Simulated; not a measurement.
The numbers below are computed, except where a source is named.
All-electron atom: the bromine ion Br3+ in [Ar] 3d9.75 4s2 4p2 4d0.25 (fractional occupations, a model configuration). Level of theory: Dirac Kohn-Sham, BLYP, spin-unpolarised, spherical densities, point nucleus; open shells fill j = l - 1/2 first (a radial shooting solver on a logarithmic mesh with Libxc functionals).

Spin-orbit splittings of the eigenvalues, e(l+1/2) - e(l-1/2), with zeta = 2 splitting/(2l+1) and mean radii in bohr:

shell  occ.  splitting (eV)  zeta (eV)  <r> j=l-1/2  <r> j=l+1/2
2p        6           47.55      31.70       0.1627       0.1666
3p        6           6.899      4.599       0.5549       0.5653
3d     9.75           1.107     0.4429       0.5806       0.5845
4p        2          0.7655     0.5103        1.726        1.753
4d     0.25         0.07104    0.02841        2.461        2.470
4f        0       0.0005111  0.0001460        4.348        4.348
5p        0          0.1846     0.1231        3.958        3.999

Time and hardware: the calculation behind this took 0.19 s (wall time) on one thread of Arm Neoverse N1. The host was shared, so the time is rough.
